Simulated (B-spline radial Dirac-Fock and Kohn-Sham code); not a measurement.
Binding energies of Th⁴⁸⁺ at several levels of theory

System: the Th⁴⁸⁺ ion, [Kr] 4d6.

The density-functional columns are spherical, spin-unpolarised Dirac-Kohn-Sham results without Breit or QED terms: −ε is minus the orbital energy of the initial state and ΔSCF the difference of two total energies. The reference in the last column comes from Dirac-Fock (average of configuration) total-energy differences with a finite nucleus, the Breit interaction including its frequency dependence, and self-energy and vacuum-polarisation corrections. All numbers are from an atomic code on a B-spline grid, in eV; a selection of levels is shown. For the 1s level of heavy atoms much of the gap between ΔSCF and the reference is the Breit and QED part, -683.4 eV here; for other levels the error of the functional can be larger.

```
     level    LDA −ε  LDA ΔSCF  Dirac-Fock
    K (1s)  111930.5  112706.4    112029.0
   L1 (2s)   22647.8   22822.3     22860.8
L2 (2p1/2)   21933.9   22152.6     22077.5
L3 (2p3/2)   18503.4   18682.1     18683.3
   M1 (3s)    7374.4    7445.3      7506.5
M2 (3p1/2)    7052.0    7127.2      7159.4
M3 (3p3/2)    6248.9    6316.6      6355.1
M4 (3d3/2)    5734.9    5813.0      5813.6
M5 (3d5/2)    5569.1    5644.6      5650.4
   N1 (4s)    3313.2    3350.3      3373.3
N2 (4p1/2)    3169.4    3207.2      3212.5
N3 (4p3/2)    2913.2    2948.1      2957.9
 N4,5 (4d)    2656.7    2692.5      2688.8
```

Values without a named source are computed, but for edge energies of neutral atoms, which are taken from tables.
